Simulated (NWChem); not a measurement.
```json
[
 {"": "A", "SMILES": "N[Se]O", "formula": "NH3SeO", "geometry optimised at": "B3LYP/6-31G* (spherical d)"},
 {"": "B", "SMILES": "Br[Se]F", "formula": "SeBrF", "geometry optimised at": "PBE0/def2-SVP"},
 {"": "C", "SMILES": "N1CCC=1C=O", "formula": "C4H5NO", "geometry optimised at": "PBE0/def2-SVP"},
 {"": "D", "SMILES": "S[SiH](S)O", "formula": "SiH4S2O", "geometry optimised at": "PBE0/def2-SVP"}
]
```

Question: Rank by vertical ionisation energy (ΔSCF), lowest first, as NWChem gives it at BHandHLYP/def2-SVP. Flexible species stand in one conformer each, which need not be the lowest.

Answer: A (9.03 eV), B (9.55 eV), D (9.80 eV), C (10.04 eV)
